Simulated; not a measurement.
Values are calculated unless marked as measured or tabulated.
Valence configurations of the fermium ion Fm+ (all share [Rn]). Code: a radial shooting solver on a logarithmic mesh with Libxc functionals. Model: scalar-relativistic Kohn-Sham, LDA (Slater exchange, Perdew-Wang correlation), spin-unpolarised, spherical densities, point nucleus. Energies are relative to 5f12 7s1; eigenvalues in eV.

valence           E (eV)    e(5f)   e(6d)   e(7p)    e(7s)
5f12 7s1           0.000  -12.043       -       -   -9.885
5f11 7s2           4.365  -17.921       -       -  -11.345
5f11 7s1 7p1       9.752  -19.685       -  -6.896  -12.403
5f12 7p1           4.678  -13.845       -  -6.202        -
5f12 7s0.5 7p0.5   2.318  -12.958       -  -5.784  -10.458
5f11 6d1 7s1       7.164  -16.619  -7.880       -  -10.793
5f10.5 7s1.5 7p1  14.029  -22.805       -  -7.219  -13.083
5f11 6d1 7p1      12.293  -18.331  -9.173  -6.602        -
5f11.5 6d0.5 7s1   3.178  -14.326  -7.225       -  -10.372
5f10 7s1 7p2      25.909  -27.679       -  -8.203  -14.687

NIST lists [Rn] 5f12 7s1 as the ground configuration; this level of theory agrees among the configurations tried. The energies are those of spherical spin-averaged densities, not of single terms.

Run times: 10 timed runs behind this needed 0.26 to 0.3 s of wall time each (median 0.28 s), on one thread (processor not recorded).
